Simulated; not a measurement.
All-electron atom: Al in [Ne] 3s2 3p1.

Method: non-relativistic Kohn-Sham, PBE, spin-unpolarised, spherical densities, point nucleus; computed with a radial shooting solver on a logarithmic mesh with Libxc functionals.

Energy parts (eV):
| part | energy |
|---|---|
| total | -6591.277 |
| kinetic | 6580.547 |
| electron-nucleus | -15740.832 |
| Hartree | 3069.404 |
| exchange-correlation | -500.396 |

Orbitals (lengths in bohr, moments of r in powers of bohr):
orbital  occ.  eigenvalue (eV)    <r^2>   <1/r>
1s          2        -1507.681  0.01956   12.58
2s          2        -107.7167   0.4727   2.329
2p          6         -69.6830   0.4637   2.207
3s          2          -7.7303    7.583  0.5277
3p          1          -2.7199    14.33  0.3891

The highest occupied level is 3p at -2.720 eV. For comparison, the ionisation energy in NIST's Atomic Spectra Database is 5.986 eV (measured). In exact Kohn-Sham theory the highest level is minus the ionisation energy, but local and semilocal functionals leave it too shallow, through self-interaction and a potential that decays too fast; potentials with the right tail come closer. Virial ratio -V/T = 2.00163.

Beside tabulated values, note that spin-unpolarised runs miss the spin-polarisation part of the exchange energy of open shells.

Time and hardware: the calculation behind this took 0.07 s of wall time on one thread (processor not recorded).
